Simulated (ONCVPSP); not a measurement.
**Pseudopotential generation for molybdenum: ONCV, PBE, fully relativistic.**

ONCVPSP 4.0.1 was run on this input:

```
# ATOM AND REFERENCE CONFIGURATION
# atsym  z   nc   nv     iexc    psfile
  Mo 42.00    8    1        4      upf
#
#   n    l    f
    1    0    2.00
    2    0    2.00
    2    1    6.00
    3    0    2.00
    3    1    6.00
    3    2   10.00
    4    0    2.00
    4    1    6.00
    4    2    5.00
#
# PSEUDOPOTENTIAL AND OPTIMIZATION
# lmax
    2
#
#   l,   rc,      ep,       ncon, nbas, qcut
    0    1.65    0.43    4    9    3.50
    1    1.70    0.34    4    9    5.50
    2    1.60    0.00    3    6    5.80
#
# LOCAL POTENTIAL
# lloc, lpopt,  rc(5),   dvloc0
    4    5    1.05    2.00
#
# VANDERBILT-KLEINMAN-BYLANDER PROJECTORs
# l, nproj, debl
    0    2    2.30
    1    3    0.40
    2    2    2.10
#
# MODEL CORE CHARGE
# icmod, fcfact, rcfact
    1    0.55    0.00
#
# LOG DERIVATIVE ANALYSIS
# epsh1, epsh2, depsh
   -2.00    5.00    0.02
#
# OUTPUT GRID
# rlmax, drl
    6.00    0.01
#
# TEST CONFIGURATIONS
# ncnf
    4
# nvcnf
#   n    l    f
    2
    4    2    5.00
    5    0    1.00
#
    1
    4    2    4.00
#
    1
    4    2    3.00
#
    2
    4    2    5.00
    5    1    1.00
#
```

Command:

```bash
oncvpspr.x < Mo.dat > Mo.out
```

Output (shortened: citation, most of the input echo, consistency checks and plot data are left out):

```
ONCVPSP  (Optimized Norm-Conservinng Vanderbilt PSeudopotential)
relativistic version 4.0.1

#   n    l    f        energy (Ha)
    1    0    2.00    -7.2836873D+02
    2    0    2.00    -1.0305907D+02
    2    1    6.00    -9.0909833D+01    -9.4825987D+01
    3    0    2.00    -1.7747363D+01
    3    1    6.00    -1.3969997D+01    -1.4614715D+01
    3    2   10.00    -8.3116084D+00    -8.4336590D+00
    4    0    2.00    -2.6121972D+00
    4    1    6.00    -1.6349799D+00    -1.7258980D+00
    4    2    5.00    -3.7956763D-01    -3.8747596D-01

Reference configufation results
  iterations    21
  all-electron total energy (Ha)   -4.04894892D+03

Begin loop to  construct optimized pseudo wave functions
and semi-local pseudopoentials for all angular momenta

   Wellstate for l =  0  n =  6 kap= -1
     eigenvalue =   0.4300
     asymptotic potential =   0.9300
     half-point radius =  4.7501

   Wellstate for l =  0  n =  7 kap= -1
     eigenvalue =   2.7300
     asymptotic potential =   3.2300
     half-point radius =  3.5547

Calculating optimized projector #   1

 for l=   0

    Fraction of norm inside rc  0.051101
    Optimizing pswf for qcut=   3.51 a_B^-1,  ecut=   6.16 Ha

optimize: ERROR ps0norm > uunorm, code will stop
```

The run stopped because the continuity conditions at rc already need more norm inside rc than the all-electron wave has, so norm conservation cannot be met.

The run took about 0.29 s on one core of a shared server CPU.
